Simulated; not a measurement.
Trial structure: [Ti(OH)4]+ (intended: bonds 4 H–O, 4 O–Ti), every atom displaced at random, sigma 0.30 A.

```xyz
9

Ti     0.2041    -0.3931     0.2090
O      1.2164    -0.2569    -1.4248
H      2.3688    -0.6900    -1.3537
O      0.3211     0.0971     1.6915
H      0.6887     1.1928     1.9503
O     -0.4278     1.2400    -0.6019
H     -1.2875     2.0070    -1.2434
O     -1.4949    -1.2554     0.2829
H     -1.5890    -1.9415     0.4900
```
Charge +1, spin multiplicity 2.

### Question
Where does a relaxation with PBE0/def2-TZVP, unrestricted take it?

### Answer
After 19 energy evaluations the energy has fallen by 197.8 kcal/mol and the intended bonds are there. Against the start: Newly counted as bonds: O2–H3 (1.23 → 0.97 Å), O4–H5 (1.18 → 0.96 Å), O6–H7 (1.32 → 0.97 Å). The end point (C2): minimum.

Final geometry:
```xyz
9

Ti    -0.0678    -0.1011     0.2168
O      1.0782    -0.3445    -1.2606
H      1.9115     0.1230    -1.4396
O      0.6880     0.4009     1.6849
H      0.9106     0.4799     2.6181
O     -0.3919     1.3621    -0.9273
H     -0.9116     1.3603    -1.7489
O     -1.2996    -1.3088     0.2661
H     -1.9175    -1.9718     0.5904
```

At the end point <S²> = 0.78. The multiplicity was held at 2; other spin states were not compared, and one may lie lower. Bonds are judged by distance (1.2 times the sum of covalent radii, 1.32 for bridging hydrogen, 1.5 where pieces are held stiffly; atoms across a flat four-ring of two O, N, S or halogen bridges, and doubly bridged s-block atoms, are not joined).
